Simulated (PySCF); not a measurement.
Md⁸²⁺: ionisation energy

Md⁸²⁺ [Ar] 3d1 [3d3/2^1, M_J = 3/2] → Md⁸³⁺ [Ar], as a difference of total energies. Computed with PySCF 2.14 in an even-tempered Gaussian basis (14 s from 35 bohr⁻², ratio 2.8; 13 p from 45 bohr⁻², ratio 2.8; 8 d from 45 bohr⁻², ratio 2.8; 3 f from 140 bohr⁻², ratio 3), with the two-component X2C-1e Hamiltonian. Correlated levels: [Ne] frozen; the 68 highest virtual spinors dropped. "Screened" scales the spin-orbit matrix elements by Boettger's factors to mimic the two-electron term; Breit and QED terms are absent.

| method | ionisation energy (eV) |
| --- | --- |
| GHF (spin-free) | 11370.9 |
| GMP2 (spin-free) | 11370.6 |
| GHF (screened spin-orbit) | 11567.4 |
| GMP2 (screened spin-orbit) | 11567.2 |

Breit and QED terms and the two-electron picture change are absent.

The spin-free rows lack the spin-orbit shift.

For comparison: 11560 ± 170 eV (theoretical estimate listed by NIST; NIST Atomic Spectra Database, ionization energies).
